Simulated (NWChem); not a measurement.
|  | SMILES | formula | geometry optimised at |
|---|---|---|---|
| A | ClC(Cl)F | CHCl2F | B3LYP/6-31G* (spherical d) |
| B | ClC(Br)Cl | CHBrCl2 | B3LYP/6-31G* (spherical d) |
| C | C1(C=O)O[SiH2]O1 | C2H4O3Si | B3LYP/6-31G* (spherical d) |
| D | O[Si]1(O)C=CO1 | C2H4O3Si | B3LYP/6-31G* (spherical d) |

Question: Rank by solvation free energy in water, lowest first, as NWChem gives it at B3LYP/6-31G* with SMD on gas-phase geometries. Flexible species stand in one conformer each, which need not be the lowest.

Answer: D (-10.0 kcal/mol), C (-4.8 kcal/mol), B (-1.6 kcal/mol), A (-0.9 kcal/mol)
